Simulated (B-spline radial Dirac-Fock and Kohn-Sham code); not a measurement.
**Form factor and incoherent scattering function of Ta²⁺**

System: tantalum as Ta²⁺, configuration [Xe] 4f14 5d3, inside a Watson sphere of charge -2 and radius 2.4 Å (a model of the Madelung potential; inside it an electron's potential energy is raised by 12.0 eV).

The computed values come from a radial finite-basis atomic code: configuration-average Dirac-Fock orbitals. f₀ is the Fourier transform of the spherical electron density, S the Waller-Hartree incoherent function, and s = sin θ/λ.

| s (Å⁻¹) | f₀ | S |
| --- | --- | --- |
| 0 | 71.000 | 0.000 |
| 0.03 | 70.728 | 0.310 |
| 0.04 | 70.520 | 0.543 |
| 0.05 | 70.256 | 0.833 |
| 0.06 | 69.939 | 1.173 |
| 0.08 | 69.158 | 1.976 |
| 0.1 | 68.204 | 2.897 |
| 0.12 | 67.108 | 3.887 |
| 0.15 | 65.260 | 5.422 |
| 0.19 | 62.556 | 7.460 |
| 0.24 | 59.024 | 9.922 |
| 0.3 | 54.837 | 12.739 |
| 0.38 | 49.645 | 16.267 |
| 0.47 | 44.490 | 19.872 |
| 0.59 | 38.673 | 23.998 |
| 0.74 | 32.721 | 28.281 |
| 0.93 | 26.799 | 32.906 |
| 1.17 | 21.505 | 37.925 |
| 1.46 | 17.613 | 43.111 |
| 1.83 | 14.722 | 48.420 |
| 2.29 | 12.009 | 53.044 |
| 2.86 | 9.062 | 56.834 |
| 3.59 | 6.515 | 60.149 |

f₀ starts at the number of electrons, 71, and has fallen to half at s ≈ 0.67 Å⁻¹. The sum of ⟨r²⟩ over the electrons is 41.26 bohr².
